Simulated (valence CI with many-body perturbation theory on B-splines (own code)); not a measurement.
The numbers below are computed, except where a source is named.
Energy levels of Th⁶⁺

Method: relativistic CI+MBPT: six valence electrons over a frozen Dirac-Fock core [Xe] 4f14 5d10, a basis of 9 s, 9 p, 8 d, 6 f, 3 g, 1 h functions for each j, with the one-electron correlation potential Σ1, the two-electron term Σ2, the three-electron term Σ3, Breit, model QED; selected CI, second order for the rest, scaled by the run's own slope (own B-spline code, finite nucleus).

Against measured spectra of neutral and singly charged lanthanides and actinides this method errs by a few hundred cm⁻¹ within a configuration and by up to about 5,000 between configurations. No measured levels were compared; by estimate levels hold to about 250 cm⁻¹ or 0.2 % of their energy and the worst to 1 %, as in measured heavy ions of charge 2 to 7; those with d or f electrons hold less well. Among the levels kept, up to 690 cm⁻¹ of a level comes from second order outside the variational space, and about a tenth of that is noise between levels of different J, which matters for small intervals.

Levels 1 to 34 of 34, with energies above the lowest level, (6s^2 6p1/2^2 6p3/2^2) J=2. "Leading %" is the weight of the configuration and term that name the level; weights of strongly mixed levels are sums over their largest components and can fall short. In the jj column 3d3/2^4 stands for four electrons in 3d with j = 3/2.

```tsv
No.	Configuration	Term	J	E (eV)	Leading %	Second component	Leading jj
1	6s2 6p4	3P	2	0.000	70	26 % 6s2 6p4 1D	6s^2 6p1/2^2 6p3/2^2 (96 %)
2	6s2 6p4	1S	0	1.911	55	42 % 6s2 6p4 3P	6s^2 6p1/2^2 6p3/2^2 (95 %)
3	6s2 6p4	3P	1	8.714	95		6s^2 6p1/2 6p3/2^3 (95 %)
4	6s2 6p4	1D	2	9.587	67	26 % 6s2 6p4 3P	6s^2 6p1/2 6p3/2^3 (93 %)
5	5f 6s2 6p3	3G	3	15.144	33	16 % 5f 6s2 6p3 3F	5f5/2 6s^2 6p1/2^2 6p3/2 (94 %)
6	5f 6s2 6p3	5F	4	15.685	29	23 % 5f 6s2 6p3 3G	5f5/2 6s^2 6p1/2^2 6p3/2 (62 %)
7	5f 6s2 6p3	5F	2	15.929	35	26 % 5f 6s2 6p3 3F	5f5/2 6s^2 6p1/2^2 6p3/2 (90 %)
8	5f 6s2 6p3	3D	1	16.158	43	40 % 5f 6s2 6p3 5F	5f5/2 6s^2 6p1/2^2 6p3/2 (92 %)
9	5f 6s2 6p3	3G	5	16.473	41	37 % 5f 6s2 6p3 5F	5f7/2 6s^2 6p1/2^2 6p3/2 (94 %)
10	5f 6s2 6p3	3D	3	16.524	33	30 % 5f 6s2 6p3 3F	5f7/2 6s^2 6p1/2^2 6p3/2 (92 %)
11	5f 6s2 6p3	3F	4	17.428	36	25 % 5f 6s2 6p3 1G	5f7/2 6s^2 6p1/2^2 6p3/2 (62 %)
12	5f 6s2 6p3	3F	2	18.112	38	21 % 5f 6s2 6p3 1D	5f7/2 6s^2 6p1/2^2 6p3/2 (90 %)
13	6s2 6p4	3P	0	19.311	51	40 % 6s2 6p4 1S	6s^2 6p3/2^4 (90 %)
14	5f 6s2 6p3	3G	3	23.095	46	30 % 5f 6s2 6p3 5F	5f5/2 6s^2 6p1/2 6p3/2^2 (90 %)
15	5f 6s2 6p3	3F	2	23.136	54	32 % 5f 6s2 6p3 5F	5f5/2 6s^2 6p1/2 6p3/2^2 (92 %)
16	6s2 6p3 6d	3F°	2	23.434	27	20 % 6s2 6p3 6d 5D°	6s^2 6p1/2^2 6p3/2 6d3/2 (92 %)
17	5f 6s2 6p3	5F	1	23.544	41	35 % 5f 6s2 6p3 1P	5f5/2 6s^2 6p1/2 6p3/2^2 (89 %)
18	5f 6s2 6p3	5F	4	23.558	42	39 % 5f 6s2 6p3 3G	5f5/2 6s^2 6p1/2 6p3/2^2 (50 %)
19	6s2 6p3 6d	5D°	1	23.793	31	24 % 6s2 6p3 6d 3P°	6s^2 6p1/2^2 6p3/2 6d3/2 (86 %)
20	5f 6s2 6p3	3F	4	23.907	72	17 % 5f 6s2 6p3 3H	5f7/2 6s^2 6p1/2 6p3/2^2 (62 %)
21	6s2 6p3 6d	3F°	3	23.943	26	26 % 6s2 6p3 6d 5D°	6s^2 6p1/2^2 6p3/2 6d3/2 (79 %)
22	6s2 6p3 6d	3P°	0	24.010	48	38 % 6s2 6p3 6d 5D°	6s^2 6p1/2^2 6p3/2 6d3/2 (92 %)
23	5f 6s2 6p3	5F	5	24.023	45	31 % 5f 6s2 6p3 3H	5f7/2 6s^2 6p1/2 6p3/2^2 (93 %)
24	5f 6s2 6p3	3D	3	24.366	47	16 % 5f 6s2 6p3 5F	5f5/2 6s^2 6p1/2 6p3/2^2 (51 %)
25	6s 6p5	3P°	2	24.538	27	17 % 6s2 6p3 6d 3P°	6s^2 6p1/2^2 6p3/2 6d5/2 (66 %)
26	5f 6s2 6p3	3H	5	24.563	36	33 % 5f 6s2 6p3 1H	5f5/2 6s^2 6p1/2 6p3/2^2 (86 %)
27	5f 6s2 6p3	3F	2	24.866	28	26 % 5f 6s2 6p3 3P	5f5/2 6s^2 6p1/2 6p3/2^2 (60 %)
28	6s2 6p3 6d	3F°	4	24.880	41	36 % 6s2 6p3 6d 5D°	6s^2 6p1/2^2 6p3/2 6d5/2 (94 %)
29	5f 6s2 6p3	3G	5	24.988	64	27 % 5f 6s2 6p3 1H	5f7/2 6s^2 6p1/2 6p3/2^2 (86 %)
30	5f 6s2 6p3	3F	4	25.066	44	28 % 5f 6s2 6p3 3G	5f5/2 6s^2 6p1/2 6p3/2^2 (78 %)
31	5f 6s2 6p3	3H	6	25.298	95		5f7/2 6s^2 6p1/2 6p3/2^2 (95 %)
32	5f 6s2 6p3	3D	1	25.324	70	23 % 5f 6s2 6p3 1P	5f5/2 6s^2 6p1/2 6p3/2^2 (56 %)
33	5f 6s2 6p3	3D	2	25.362	55	25 % 5f 6s2 6p3 3F	5f7/2 6s^2 6p1/2 6p3/2^2 (57 %)
34	5f 6s2 6p3	3F	3	25.750	67	10 % 5f 6s2 6p3 3G	5f7/2 6s^2 6p1/2 6p3/2^2 (53 %)
```

The ionisation energy to 6s2 6p3 2P°_3/2 of the next ion comes out as 83.432 eV (NIST: 82 ± 2 eV (theoretical)). All 34 levels together are meant to be complete up to 25.834 eV.

Cost: the run behind this needed 35 min of wall time on one thread of Intel Xeon at 2.3 GHz. The host was shared with other jobs, which can slow a run.
